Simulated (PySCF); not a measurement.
# Atomic charges against the basis set

2,3,3,3-tetrafluoropropene, C3H2F4.
Structure used (PBE0-D3(BJ)/def2-SVP), in Å, numbered top down from 1:
```xyz
9
C3H2F4 angstrom
C      1.165    0.056   -0.839
C      0.278    0.474    0.051
F      0.344    1.656    0.649
C     -0.924   -0.306    0.518
F     -2.048    0.356    0.247
F     -0.879   -0.499    1.835
F     -0.985   -1.494   -0.078
H      2.006    0.693   -1.119
H      1.055   -0.927   -1.295
```

PBE0 throughout (PySCF), one geometry, spherical d and f functions. Isolated species at its PBE0-D3(BJ)/def2-SVP geometry, gas phase. Atoms taken as equivalent share a column and are averaged.

Mulliken charges (e):

```csv
basis,functions,C1,C2,F3,C4,F5/F6/F7,H8,H9
STO-3G,37,-0.204,+0.068,-0.062,+0.331,-0.108,+0.094,+0.097
6-31G,67,-0.379,+0.301,-0.296,+0.743,-0.264,+0.207,+0.214
pcSseg-0,67,-0.377,+0.177,-0.334,+0.970,-0.319,+0.263,+0.258
6-31G*,102,-0.483,+0.327,-0.300,+0.908,-0.293,+0.209,+0.216
cc-pVDZ,108,-0.040,-0.008,-0.147,+0.522,-0.158,+0.072,+0.076
def2-SVP,108,-0.106,+0.071,-0.188,+0.570,-0.173,+0.085,+0.086
aug-cc-pVDZ,179,+0.498,+0.629,-0.540,+1.544,-0.467,-0.366,-0.365
"6-311+G(2d,p)",201,-0.308,+0.406,-0.311,+0.786,-0.293,+0.153,+0.154
def2-TZVP,229,-0.300,+0.136,-0.164,+0.447,-0.149,+0.158,+0.169
cc-pVTZ,238,-0.308,+0.102,-0.137,+0.490,-0.147,+0.143,+0.151
IGLO-III,265,-0.282,+0.323,-0.226,+0.467,-0.182,+0.135,+0.129
```

IAO charges (e):

```csv
basis,functions,C1,C2,F3,C4,F5/F6/F7,H8,H9
STO-3G,37,-0.317,+0.074,-0.075,+0.433,-0.136,+0.146,+0.147
6-31G,67,-0.335,+0.215,-0.229,+0.723,-0.251,+0.189,+0.192
pcSseg-0,67,-0.330,+0.202,-0.218,+0.727,-0.250,+0.182,+0.186
6-31G*,102,-0.345,+0.242,-0.241,+0.798,-0.270,+0.176,+0.180
cc-pVDZ,108,-0.350,+0.242,-0.240,+0.792,-0.268,+0.178,+0.183
def2-SVP,108,-0.338,+0.240,-0.240,+0.792,-0.269,+0.175,+0.179
aug-cc-pVDZ,179,-0.350,+0.248,-0.252,+0.803,-0.274,+0.184,+0.190
"6-311+G(2d,p)",201,-0.349,+0.248,-0.253,+0.803,-0.274,+0.184,+0.190
def2-TZVP,229,-0.352,+0.250,-0.253,+0.813,-0.277,+0.183,+0.188
cc-pVTZ,238,-0.354,+0.250,-0.251,+0.811,-0.275,+0.182,+0.188
IGLO-III,265,-0.351,+0.249,-0.253,+0.808,-0.275,+0.184,+0.190
```

Hirshfeld charges (e):

```csv
basis,functions,C1,C2,F3,C4,F5/F6/F7,H8,H9
STO-3G,37,-0.099,+0.029,-0.020,+0.253,-0.078,+0.035,+0.036
6-31G,67,-0.096,+0.054,-0.074,+0.252,-0.091,+0.071,+0.066
pcSseg-0,67,-0.100,+0.054,-0.069,+0.247,-0.087,+0.067,+0.060
6-31G*,102,-0.108,+0.058,-0.065,+0.243,-0.084,+0.065,+0.060
cc-pVDZ,108,-0.112,+0.048,-0.055,+0.235,-0.079,+0.064,+0.058
def2-SVP,108,-0.111,+0.054,-0.063,+0.245,-0.083,+0.066,+0.059
aug-cc-pVDZ,179,-0.109,+0.052,-0.068,+0.244,-0.085,+0.072,+0.064
"6-311+G(2d,p)",201,-0.103,+0.051,-0.070,+0.245,-0.086,+0.071,+0.064
def2-TZVP,229,-0.108,+0.054,-0.068,+0.243,-0.085,+0.070,+0.063
cc-pVTZ,238,-0.111,+0.054,-0.065,+0.242,-0.083,+0.068,+0.061
IGLO-III,265,-0.108,+0.054,-0.069,+0.244,-0.085,+0.071,+0.064
```

ESP-fitted charges (e):

| basis | functions | C1 | C2 | F3 | C4 | F5/F6/F7 | H8 | H9 |
| --- | --- | --- | --- | --- | --- | --- | --- | --- |
| STO-3G | 37 | -0.398 | +0.112 | -0.058 | +0.478 | -0.141 | +0.157 | +0.133 |
| 6-31G | 67 | -0.513 | +0.215 | -0.173 | +0.667 | -0.220 | +0.250 | +0.215 |
| pcSseg-0 | 67 | -0.562 | +0.192 | -0.176 | +0.800 | -0.250 | +0.270 | +0.226 |
| 6-31G* | 102 | -0.524 | +0.224 | -0.115 | +0.329 | -0.121 | +0.233 | +0.217 |
| cc-pVDZ | 108 | -0.499 | +0.184 | -0.116 | +0.443 | -0.150 | +0.229 | +0.209 |
| def2-SVP | 108 | -0.492 | +0.197 | -0.131 | +0.470 | -0.160 | +0.229 | +0.207 |
| aug-cc-pVDZ | 179 | -0.517 | +0.218 | -0.132 | +0.386 | -0.141 | +0.246 | +0.222 |
| 6-311+G(2d,p) | 201 | -0.530 | +0.224 | -0.134 | +0.387 | -0.142 | +0.251 | +0.229 |
| def2-TZVP | 229 | -0.526 | +0.221 | -0.128 | +0.376 | -0.137 | +0.246 | +0.224 |
| cc-pVTZ | 238 | -0.518 | +0.216 | -0.122 | +0.365 | -0.133 | +0.240 | +0.220 |
| IGLO-III | 265 | -0.511 | +0.218 | -0.130 | +0.363 | -0.135 | +0.243 | +0.221 |

Some averages cover members that differ in this geometry, most widely: F5/F6/F7, Mulliken in 6-311+G(2d,p) -0.329 to -0.275; F5/F6/F7, Mulliken in aug-cc-pVDZ -0.489 to -0.455 e.

**Question.** Which scheme is steadiest as the basis changes?

**Answer.** Largest range over the bases for any column: Hirshfeld 0.05 e, IAO 0.38 e, ESP-fitted 0.47 e, Mulliken 1.21 e. Hirshfeld charges move least and Mulliken charges most, counted in e. Without the minimal STO-3G basis the ranges are Hirshfeld 0.02, IAO 0.09, ESP-fitted 0.47, Mulliken 1.10 e.

**Question.** How much do the charges still move between the two largest bases, cc-pVTZ and IGLO-III?

**Answer.** At most, over all atoms: Mulliken 0.221 e, IAO 0.003 e, Hirshfeld 0.004 e, ESP-fitted 0.007 e.

**Question.** What do the same runs give for the total energy, the frontier levels and the dipole moment?

**Answer.** 
```json
{"basis": "STO-3G", "energy (Eh)": "-507.1937", "HOMO (eV)": "-5.23", "LUMO (eV)": "3.10", "μ (D)": "0.66"}
{"basis": "6-31G", "energy (Eh)": "-514.2178", "HOMO (eV)": "-8.51", "LUMO (eV)": "-0.62", "μ (D)": "2.41"}
{"basis": "pcSseg-0", "energy (Eh)": "-513.1657", "HOMO (eV)": "-8.72", "LUMO (eV)": "-0.82", "μ (D)": "2.32"}
{"basis": "6-31G*", "energy (Eh)": "-514.3466", "HOMO (eV)": "-8.10", "LUMO (eV)": "-0.18", "μ (D)": "1.78"}
{"basis": "cc-pVDZ", "energy (Eh)": "-514.3863", "HOMO (eV)": "-8.26", "LUMO (eV)": "-0.40", "μ (D)": "1.83"}
{"basis": "def2-SVP", "energy (Eh)": "-513.9687", "HOMO (eV)": "-8.40", "LUMO (eV)": "-0.53", "μ (D)": "1.94"}
{"basis": "aug-cc-pVDZ", "energy (Eh)": "-514.4274", "HOMO (eV)": "-8.51", "LUMO (eV)": "-0.84", "μ (D)": "2.11"}
{"basis": "6-311+G(2d,p)", "energy (Eh)": "-514.5265", "HOMO (eV)": "-8.55", "LUMO (eV)": "-0.87", "μ (D)": "2.16"}
{"basis": "def2-TZVP", "energy (Eh)": "-514.5813", "HOMO (eV)": "-8.49", "LUMO (eV)": "-0.72", "μ (D)": "2.04"}
{"basis": "cc-pVTZ", "energy (Eh)": "-514.5537", "HOMO (eV)": "-8.43", "LUMO (eV)": "-0.62", "μ (D)": "1.96"}
{"basis": "IGLO-III", "energy (Eh)": "-514.5872", "HOMO (eV)": "-8.52", "LUMO (eV)": "-0.81", "μ (D)": "2.09"}
```

The dipole is fixed by the density alone, so its range of 1.75 D shows that the density itself changes with the basis, not only its division among atoms.

Timing: 11 timed runs behind this (inputs of 9 atoms) took 2.1 to 34 s of wall time each (median 7.5 s), on one thread of Arm Neoverse V1 or Arm Neoverse V2. Of these: PBE0/STO-3G NMR shielding, 2.1 s; PBE0/pcSseg-0 NMR shielding, 4.4 s; PBE0/def2-SVP NMR shielding, 7.3 s; PBE0/aug-cc-pVDZ NMR shielding, 17 s; PBE0/def2-TZVP NMR shielding, 23 s; PBE0/IGLO-III NMR shielding, 34 s. The times give a sense of scale, and aren't a controlled comparison. The hosts were shared with other jobs.
